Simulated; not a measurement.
Cartesian coordinates in Å:
```
O 2.7700 -0.3587 0.0768
C 1.6282 -0.1640 0.1085
N 0.4513 0.0658 0.1833
Si -1.1251 -0.1052 -0.4154
F -1.7151 1.3437 -0.6652
F -2.0092 -0.7816 0.7120
```

Total charge 0; spin multiplicity 2.

Question: List the B3LYP/def2-TZVPP orbital energies in eV. (Estimate.)

Answer: The calculation gave: α occupied: -1801.97, -672.29, -672.29, -522.62, -390.85, -281.44, -146.21, -101.59, -101.54, -101.52, -33.56, -33.06, -31.17, -26.50, -17.82, -15.22, -14.58, -14.39, -13.78, -13.60, -13.36, -12.82, -12.62, -12.24, -9.94, -9.43, -7.13. α empty: -0.32, -0.15, 0.41, 1.39, 1.59, 2.61, 3.80, 4.36. β occupied: -1801.87, -672.22, -672.22, -522.60, -390.80, -281.43, -146.08, -101.46, -101.44, -101.34, -33.41, -32.90, -31.13, -26.39, -17.60, -15.03, -14.52, -14.20, -13.61, -13.55, -13.15, -12.73, -12.46, -12.18, -9.67, -9.38. β empty: -3.66, -0.08, 0.10, 0.61, 1.66, 1.78, 2.86, 4.20. ⟨S²⟩ = 0.751.

B3LYP here is the variant with VWN-RPA as its local correlation; programs differ in this.
